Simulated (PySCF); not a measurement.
Broadened absorption spectrum of C5H5NO2

Species: C₅H₅NO₂.
SMILES: `N#CC/C=C\C(=O)O`

Method used: PySCF 2.14.0, density-fitted response routines, TDDFT PBE0/def2-SVPD, vertical, gas phase, core orbitals frozen in the response. The structure is a single GFN2-xTB conformer in the gas phase; no vibrational or solvent corrections. Torsions of this conformer, `[N:1]#[C:2][CH2:3]/[CH:4]=[CH:5]\[C:6](=[O:7])[OH:8]`: C2–C3–C4–C5 123°, C4–C5–C6–O7 3°, H–O8–C6–C5 180°.

Broadening: Gaussians 0.4 eV wide at half height, area fixed by f = 4.319×10⁻⁹ ∫ε dν̃. The width is an assumption, not a result. The curve ends short of the highest state used, and states not computed would add to its high-energy end.

| E (eV) | ε (L mol⁻¹ cm⁻¹) |
| --- | --- |
| 4.09 | 0 |
| 4.14 | 0 |
| 4.19 | 1 |
| 4.23 | 2 |
| 4.28 | 5 |
| 4.33 | 9 |
| 4.38 | 16 |
| 4.43 | 27 |
| 4.48 | 40 |
| 4.53 | 55 |
| 4.58 | 69 |
| 4.62 | 78 |
| 4.67 | 84 |
| 4.72 | 83 |
| 4.77 | 76 |
| 4.82 | 63 |
| 4.87 | 48 |
| 4.92 | 33 |
| 4.97 | 21 |
| 5.01 | 14 |
| 5.06 | 8 |
| 5.11 | 4 |
| 5.16 | 2 |
| 5.21 | 1 |
| 5.26 | 0 |
| 5.31 | 0 |
| 5.36 | 0 |
| 5.40 | 1 |
| 5.45 | 3 |
| 5.50 | 10 |
| 5.55 | 31 |
| 5.60 | 86 |
| 5.65 | 218 |
| 5.70 | 507 |
| 5.75 | 1081 |
| 5.79 | 1863 |
| 5.84 | 3402 |
| 5.89 | 5699 |
| 5.94 | 8758 |
| 5.99 | 12350 |
| 6.04 | 15986 |
| 6.09 | 19006 |
| 6.14 | 20777 |
| 6.18 | 21027 |
| 6.23 | 19865 |
| 6.28 | 17404 |
| 6.33 | 14249 |
| 6.38 | 11041 |
| 6.43 | 8258 |
| 6.48 | 6131 |
| 6.53 | 4678 |
| 6.57 | 3940 |
| 6.62 | 3457 |
| 6.67 | 3397 |
| 6.72 | 3720 |
| 6.77 | 4381 |

Problem. Locate the maxima and give the states behind the curve.

Solution. 264 nm (4.69 eV), ε about 85, made up of S1 (100%); 201 nm (6.17 eV), ε about 21000, made up of S2 (97%) (ε in L mol⁻¹ cm⁻¹; maxima over ε = 5, shares over 10%). At its high-energy end, 6.77 eV, the curve is still rising (ε about 4400, from S4 and S5). The states used: S1 4.69 eV (f 0.0013); S2 6.16 eV (f 0.305); S3 6.41 eV (f 0.018); S4 6.58 eV (f 0.024); S5 6.98 eV (f 0.105); S6 7.37 eV (f 0.0061).

Problem. On this curve, what absorbance would a 10⁻⁴ mol/L sample give at 248 nm over a 1 cm path?

Solution. 248 nm is 4.999 eV, where ε is about 16 L mol⁻¹ cm⁻¹, so A = ε c l ≈ 0.0016 (Beer–Lambert, with the gas-phase spectrum and the assumed width).

Problem. What would ε be at 6.17 eV, the highest of these maxima, with half the width (0.2 eV)?

Solution. About 41000 L mol⁻¹ cm⁻¹ against 21100, a factor of about 1.9; a lone state at its own centre would give exactly 2.

Problem. Coming from long wavelengths, where does ε first pass 100 L mol⁻¹ cm⁻¹?

Solution. At about 221 nm (5.61 eV), 0.92 eV above S1.

Time and hardware: the TDDFT PBE0/def2-SVPD run behind this (13 atoms in its input) took 61 s of wall time on one thread of Arm Neoverse N1, with a peak memory of 0.84 GiB. The host was shared, so the time is rough.
